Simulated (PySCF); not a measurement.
**Si3GeH9OF**

The system: Si3GeH9OF, a small molecule; neutral, singlet. The structure, one conformer, was relaxed in the gas phase by PBE0-D3(BJ)/def2-SVP. No frequency run checks that it is a minimum.

SMILES: F[Si]([SiH3])([SiH3])[O][GeH3]

```
atom   x (Å)   y (Å)   z (Å)
 Si1   0.410  -0.492  -0.198
 Si2   1.134   1.621  -0.936
 Si3  -0.530  -1.858  -1.855
  O4  -0.717  -0.335   0.994
 Ge5  -0.877   0.460   2.586
  F6   1.726  -1.247   0.417
  H7   1.730   2.398   0.196
  H8   2.154   1.484  -2.021
  H9  -0.038   2.381  -1.472
 H10   0.482  -2.166  -2.912
 H11  -1.671  -1.126  -2.488
 H12  -1.031  -3.137  -1.265
 H13  -2.303   0.148   3.053
 H14  -0.663   1.971   2.381
 H15   0.182  -0.128   3.532
```

Shieldings: GIAO PBE0/pcSseg-1. Shifts are against computed references at the same level: H TMS (σ 31.27 ppm), Si TMS (σ 352.0 ppm). Core levels by delta-SCF with SCAN, pcX-2 on the ionised atom and pcseg-1 elsewhere, spin-free X2C (2p3/2 is the spin-free 2p value less a third of a first-order spin-orbit splitting); from the vacuum level, for chosen atoms.

(1) Give the shieldings and core levels atom by atom.

(2) Which of Si1, Si2, Si3 holds its core electrons tightest, and by how much against the loosest?

(3) By CAM-B3LYP/def2-SVPD (TDDFT singlets, Tamm-Dancoff triplets, ionisation by delta-SCF), where does absorption start, and what does vertical ionisation take?

Results:

(1) 
```tsv
atoms	bonded to	σ (ppm)	δ (ppm)	core level (eV)
Si1	1 F + 1 O + 2 Si	318.3	33.7	2p3/2 107.53
Si2	1 Si + 3 H	466.7	-114.7	2p3/2 106.47
Si3	1 Si + 3 H	460.8	-108.9	2p3/2 106.44
O4	1 Ge + 1 Si	273.5	-	1s 537.45
Ge5	1 O + 3 H	1413.0	-	-
F6	1 Si	315.0	-	1s 691.71
H7 H8 H9	1 Si	27.86	3.41	-
H10 H11 H12	1 Si	27.87	3.39	-
H13 H14 H15	1 Ge	26.00	5.26	-
```

Values are those of this one static structure, with the three H of a rotating XH3 group averaged; atoms that internal rotation interchanges would show their mean in an NMR spectrum.

(2) Si1 (bonded to 1 F + 1 O + 2 Si), by 1.09 eV over Si3 (bonded to 1 Si + 3 H).

(3) The lowest singlet lies at 5.75 eV (f 0.047), the strongest of the first 6 at 7.21 eV (f 0.390), the lowest triplet at 5.06 eV; vertical ionisation takes 9.28 eV.

Shieldings and excitations lack spin-orbit coupling, which matters at and next to atoms heavier than Zn.

The 3 runs behind this took 3.6 min in all, one thread each of Arm Neoverse V1 on a shared host, launched as `OMP_NUM_THREADS=1 python cluster_run.py task.json out`.
